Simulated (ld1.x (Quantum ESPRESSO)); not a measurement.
**At (Z = 85): TM semilocal pseudisation with BP86, scalar-relativistic reference atom.**

astatine (At), norm-conserving Troullier–Martins (semilocal form), made with ld1.x (Quantum ESPRESSO) 7.5 (BP86, scalar-relativistic). Core [Xe] 4f14 5d10, reference 6s1 6p6. Waves: 6p (bound): rc 3.02 bohr; 6s (bound): rc 1.50 bohr. Local part: the s channel. Core correction: a·sin(br)/r model core inside 0.90 bohr.

- Cutoffs needed: 35 Ry and 100 Ry (the cutoffs (Ry, on a coarse ladder) from which the occupation-weighted sum of valence levels, in a spherical-Bessel basis at the reference potential, stays within 10 and 1 mRy of its value at 400 Ry)
- Ghost test: no extra level below or beside the all-electron valence levels (p, s tested); the semilocal form is local in each channel, so this says nothing of the separable form that plane-wave codes build from it (spherical-Bessel basis up to 400 Ry, 20 bohr box)
- Largest excitation error: -334 meV (all-electron minus pseudo) for 6s2 6p1, out of 7 test configurations

The calculation behind this took 1.9 s of wall time on one thread (processor not recorded).
